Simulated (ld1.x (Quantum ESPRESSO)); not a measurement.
**Dy (Z = 66): PAW pseudisation with PBE, scalar-relativistic reference atom.**

```json
{
  "Element": "dysprosium",
  "Generator": "ld1.x (Quantum ESPRESSO) 7.5",
  "Type": "PAW",
  "Functional": "PBE",
  "Relativity": "scalar-relativistic",
  "Frozen core": "[Kr] 4d10",
  "Valence charge": "20",
  "Reference configuration": "4f10 5s2 5p6 5d0 6s1 6p0 (charge +1)",
  "Partial waves": "5s (bound): rcut 1.80, rcutus 2.00 bohr; 6s (bound): rcut 1.80, rcutus 2.00 bohr; 5p (bound): rcut 2.00, rcutus 2.25 bohr; 6p (bound, empty): rcut 2.00, rcutus 2.25 bohr; 5d (bound, empty): rcut 1.75, rcutus 2.05 bohr; 5d channel at 0.95 Ry: rcut 1.75, rcutus 2.05 bohr; 4f (bound): rcut 0.90, rcutus 1.05 bohr; 4f channel at -0.35 Ry: rcut 0.90, rcutus 1.05 bohr",
  "Local potential": "all-electron potential smoothed inside 0.90 bohr (lloc = -2)",
  "Core correction": "Bessel-smoothed model core inside 1.05 bohr",
  "Augmentation charge": "BESSEL, radius 0.80 bohr"
}
```

Q: Does the generator finish with these settings?

A: Yes, a potential is produced and its reference levels are reproduced.

Q: Is the overlap operator S = 1 + Σ q|β⟩⟨β| positive definite (Bessel basis up to 400 Ry)?

A: No: its lowest eigenvalue is -0.195, in the p channel, so the generalised eigenproblem breaks down once the basis is large enough.

Its largest configuration-test error is -7.2 meV (4f10 5s2 5p6 5d0 6s0 6p0). Test run stopped at test 3 of 7 (negative rho).

The ghost test of this file was not conclusive. Its overlap operator is not positive definite in a basis up to 400 Ry (lowest eigenvalue s -0.11, p -0.19), so the file is unfit for use: the generalised eigenproblem breaks down once the basis is large enough, and its test numbers describe a broken file.

Run time: the calculation behind this took 2.2 s (wall time) on one thread (processor not recorded).
